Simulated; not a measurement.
Calculated with an electronic-structure code (gas phase, PBE0-D4/def2-TZVP geometries, no zero-point term in ΔE). CCSD(T)/CBS is the MP2 limit (def2-TZVPP, def2-QZVPP) plus CCSD(T) − MP2 in def2-TZVPP, frozen cores. This one scheme is used for every species. DFT in def2-TZVPP. For Se outer-core shells are correlated without core-valence functions, which leaves a few kJ/mol of doubt a bond. Scalar relativity is left out up to krypton. One conformer a species, not always the lowest.

Reaction (substitution at a C–Cl bond): `OC(F)([SiH3])Cl` + H₂Se → `OC(F)([SiH3])[SeH]` + HCl

`OC(F)([SiH3])Cl`:

```xyz
9

O     0.512   -1.029    1.171
C    -0.351   -0.200    0.544
F    -1.557   -0.827    0.361
Si    0.366    0.411   -1.129
Cl   -0.721    1.251    1.573
H     0.162   -1.267    2.041
H    -0.658    1.280   -1.750
H     0.638   -0.778   -1.971
H     1.610    1.158   -0.841
```

H₂Se:

Cartesian coordinates in Å:
```
Se 0.582 -0.361 0.004
H -0.045 0.587 0.932
H -0.536 -0.226 -0.936
```

`OC(F)([SiH3])[SeH]`:

Cartesian coordinates in Å:
```
O 1.186 1.407 -0.013
C 0.013 0.704 0.141
F -1.024 1.398 -0.463
Si 0.042 -1.077 -0.556
Se -0.267 0.680 2.092
H 1.466 1.355 -0.934
H -1.270 -1.720 -0.309
H 1.141 -1.824 0.097
H 0.302 -0.980 -2.021
H -1.591 0.058 1.968
```

HCl:

```xyz
2

Cl   -0.128   -0.009    0.626
H     0.128    0.009   -0.626
```

(1) Is it downhill or uphill in electronic energy at CCSD(T)/CBS, and by how much? (Best estimate.)

(2) What do these levels give: revPBE-D4, PBE0-D4, B2PLYP, PBE0, MP2/def2-SVP, SCS-MP2/def2-TZVPP? (An estimate is asked.)

Largest T1 diagnostic among the species: 0.012.

## Answers

(1) The program gave: Uphill: ΔE = +3.8 kJ/mol.

(2) Computed: revPBE-D4 6.0, PBE0-D4 8.6, B2PLYP 9.6, PBE0 11.4, MP2/def2-SVP 16.6, SCS-MP2/def2-TZVPP 3.9 kJ/mol.

The D4 term adds −5.0 kJ/mol with B3LYP and −2.7 kJ/mol with PBE0; it sums over pairs of atoms, weighted by their polarisabilities, and B3LYP, whose exchange is more repulsive, gets the larger term. Leaving LDA and LC-ωPBE aside and taking each functional with its dispersion term where it has one, the values, not all of them listed here, spread over 5.6 kJ/mol, from revPBE-D4 to r2SCAN0-D4.

B3LYP here is the variant with VWN-RPA as its local correlation; programs differ in this.

Wall-clock times of runs on species here (2 to 10 atoms): revPBE-D4/def2-TZVPP single point (4 runs), 0.2 to 2.4 s each on 2 to 4 threads; PBE0-D4/def2-TZVPP single point (4 runs), 0.2 to 3.8 s each on 2 to 4 threads; LC-wPBE/def2-TZVPP single point (3 runs), 0.72 to 3.2 s each on 2 to 4 threads; CCSD(T)/def2-QZVPP single point (2 runs), 0.95 to 7.5 s each on 2 threads; MP2/def2-QZVPP single point (2 runs), 15 to 26 s each on 4 threads; PBE0-D4/def2-TZVP vibrational analysis (4 runs), 1.5 s to 2.7 min each on 2 to 4 threads. They ran on various AMD EPYC processors (where recorded). Some hosts were shared with other jobs. The program was a development build.
